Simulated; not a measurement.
`[NH2][Zn][O][SiH3]` and `[OH][Zn][O][SiH3]` differ in one atom or group.

PBE0-D4/def2-TZVP geometries, multiplicity 1. Each molecule was computed in one conformer, which needn't be the lowest.

Scalar relativity is left out up to krypton.

```tsv
property	`[NH2][Zn][O][SiH3]`
LUMO energy (PBE/def2-TZVPP) / eV	-1.79
HOMO energy (ωB97M-V/def2-TZVPP) / eV	-9.73
HOMO–LUMO gap (PBE0/def2-TZVPP) / eV	6.42
zero-point energy (PBE0-D4/def2-TZVP) / kJ/mol	141.6
HOMO energy (PBE/def2-TZVPP) / eV	-5.99
HOMO energy (PBE0/def2-TZVPP) / eV	-7.34
```

Q: Give the same properties after the change, and the shifts. (Best estimate.)

A: the program gave:
```csv
property,`[OH][Zn][O][SiH3]`,shift
LUMO energy (PBE/def2-TZVPP) / eV,-2.23,-0.44
HOMO energy (ωB97M-V/def2-TZVPP) / eV,-10.65,-0.92
HOMO–LUMO gap (PBE0/def2-TZVPP) / eV,6.99,0.57
zero-point energy (PBE0-D4/def2-TZVP) / kJ/mol,109.9,-31.7
HOMO energy (PBE/def2-TZVPP) / eV,-6.80,-0.81
HOMO energy (PBE0/def2-TZVPP) / eV,-8.30,-0.96
```

With PBE0 the HOMO falls by 0.96 eV and the LUMO falls by 0.40 eV, so the gap widens by about 0.56 eV. PBE moves the HOMO by -0.81 eV and ωB97M-V by -0.92 eV. The zero-point energy changes by -31.7 kJ/mol with -3 modes.

Wall times of runs on species here (8 to 9 atoms): PBE0-D4/def2-TZVPP single point (2 runs), 2 to 3.2 s each; PBE0-D4/def2-TZVP relaxation (2 runs), 67 s to 2.1 min each. They ran on 4 threads of Arm Neoverse V1 or Arm Neoverse V2. The hosts were shared, and the program was a development build.
